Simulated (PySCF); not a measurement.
Al2(mu-OH)2(H)4 (Al₂H₆O₂), SMILES [AlH2][OH].[OH][AlH2] (of the two monomers; the molecule is their bridged dimer), neutral, multiplicity 1.

Coordinates come from a TPSSh-D3(BJ)/def2-SVP optimisation. A frequency run showed that this geometry is not a minimum. The isomer is the one that the SMILES or the coordinates give; other isomers of the formula were not compared.

These are IEF-PCM-PBE0/def2-SVP run with PySCF values and carry that method's errors.

The values are the electrostatic part of the solvation free energy, E(continuum) − E(gas) at the gas-phase geometry, in a cavity of scaled van der Waals radii (PySCF's table); cavitation and dispersion terms are not included. A continuum can't describe solvent molecules that bind to the metal. In vacuum the orbital gap is 7.36 eV. The dipole moment in vacuum is 0.00 D.

```csv
solvent,ε,ΔG(elec) (kcal/mol),dipole (D),gap (eV)
water,78.36,-11.5,0.00,7.90
methanol,32.61,-11.2,0.00,7.88
cyclohexanone,15.62,-10.6,0.00,7.85
```
